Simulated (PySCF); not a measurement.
These 10 structures share the formula C4H12BN. Level of theory: PBE0-D3(BJ)/def2-SVP geometry optimisation, gas phase (PySCF 2.14.0). Energies are electronic, without zero-point or thermal terms, for one conformer each. No frequencies were run at this level. Point groups hold within 0.08 Å.

Task: Order them by energy at this level, lowest first, and give relative energies in kcal/mol.
A. `[BH3-:1][N@H+:2]([CH3:3])[CH2:4][CH:5]=[CH2:6]` with B1–N2–C4–C5 -170°, N2–C4–C5–C6 110°
B. `[CH3:1][CH2:2][B:3]([NH2:4])[CH2:5][CH3:6]` with C1–C2–B3–N4 85°, C2–B3–C5–C6 45°
C. `[BH3-:1][NH2+:2][CH2:3][CH2:4][CH:5]=[CH2:6]` with B1–N2–C3–C4 74°, N2–C3–C4–C5 62°, C3–C4–C5–C6 -103°
D. `[BH3-:1][N@@H+:2]([CH3:3])[CH:4]1[CH2:5][CH2:6]1` with B1–N2–C4–C5 157°
E. `[CH3:1][NH:2][BH:3][CH:4]([CH3:5])[CH3:6]` with C1–N2–B3–C4 180°, N2–B3–C4–C5 1°
F. `[CH2:1]=[C:2]([CH3:3])[B@@H-:4]([CH3:5])[NH3+:6]` with C1–C2–B4–C5 -112°
G. `[CH3:1][CH2:2][NH:3][B:4]([CH3:5])[CH3:6]` with C1–C2–N3–B4 -116°
H. `[BH3-:1][NH2+:2][CH:3]1[CH2:4][CH2:5][CH2:6]1` with B1–N2–C3–C4 -65°, N2–C3–C4–C5 -143°, C3–C4–C5–C6 19°, C4–C5–C6–C3 -19°, N2–C3–C6–C5 141°
I. `[NH3+:1][BH2-:2][CH:3]1[CH2:4][CH2:5][CH2:6]1` with N1–B2–C3–C4 -167°, B2–C3–C4–C5 99°, C3–C4–C5–C6 18°, C4–C5–C6–C3 -18°, B2–C3–C6–C5 -97°
J. `[CH3:1][B:2]([NH2:3])[CH:4]([CH3:5])[CH3:6]` with C1–B2–C4–C5 -63°

Result: J (0.0), G (1.8), B (2.2), E (15.8), F (38.6), I (49.7), H (55.4), C (57.9), A (65.1), D (65.8).

As drawn, the highest has a three-membered ring, which the lowest lacks. Neighbours under 2.5 kcal/mol apart (CB(N)C(C)C and CCNB(C)C; CCNB(C)C and CCB(N)CC; [BH3-][N@H+](C)CC=C and [BH3-][N@@H+](C)C1CC1) can change places with a better method, another conformer or zero-point energy.

```tsv
SMILES	E (Eh)	E rel (kcal/mol)	dipole (D)	point group	A, B, C (MHz)
CB(N)C(C)C	-238.85973	0.0	1.62	near Cs	4167, 2307, 2211
CCNB(C)C	-238.85688	1.8	1.42	C1	5849, 1876, 1573
CCB(N)CC	-238.85623	2.2	1.58	C1	3621, 2740, 1802
CNBC(C)C	-238.83452	15.8	1.70	C1	6722, 1779, 1523
C=C(C)[B@@H-](C)[NH3+]	-238.79821	38.6	4.56	C1	4215, 2684, 1875
[NH3+][BH2-]C1CCC1	-238.78049	49.7	5.31	C1	6832, 2209, 1962
[BH3-][NH2+]C1CCC1	-238.77148	55.4	5.63	C1	7846, 2236, 1913
[BH3-][NH2+]CCC=C	-238.76749	57.9	5.46	C1	5081, 2287, 1883
[BH3-][N@H+](C)CC=C	-238.75605	65.1	5.54	C1	6664, 1981, 1689
[BH3-][N@@H+](C)C1CC1	-238.75488	65.8	5.43	C1	5728, 2694, 2044
```

Task: How do the relative energies change in single points at PBE0/pcSseg-1 (no added dispersion term) on the same geometries?

Result: 
```tsv
SMILES	PBE0-D3(BJ)/def2-SVP (kcal/mol)	PBE0/pcSseg-1 (kcal/mol)	shift
CB(N)C(C)C	0.0	0.0	0.0
CCNB(C)C	1.8	1.6	-0.2
CCB(N)CC	2.2	2.3	+0.1
CNBC(C)C	15.8	15.6	-0.2
C=C(C)[B@@H-](C)[NH3+]	38.6	39.0	+0.4
[NH3+][BH2-]C1CCC1	49.7	52.0	+2.3
[BH3-][NH2+]C1CCC1	55.4	57.8	+2.4
[BH3-][NH2+]CCC=C	57.9	58.8	+0.9
[BH3-][N@H+](C)CC=C	65.1	64.9	-0.2
[BH3-][N@@H+](C)C1CC1	65.8	67.5	+1.7
```

Each column counts from its own lowest isomer. The order is unchanged; the largest shift is 2.4 kcal/mol.

Wall-clock times with 18 atoms in the input: PBE0/pcSseg-1 NMR shielding (10 runs), 14 to 23 s each; PBE0-D3(BJ)/def2-SVP geometry optimisation (10 runs), 22 s to 1.7 min each. They ran on one thread of Arm Neoverse V1 or Intel Xeon 6975P-C (where recorded). Each time covers all that its run computed. Some hosts were shared with other jobs, which can slow a run.
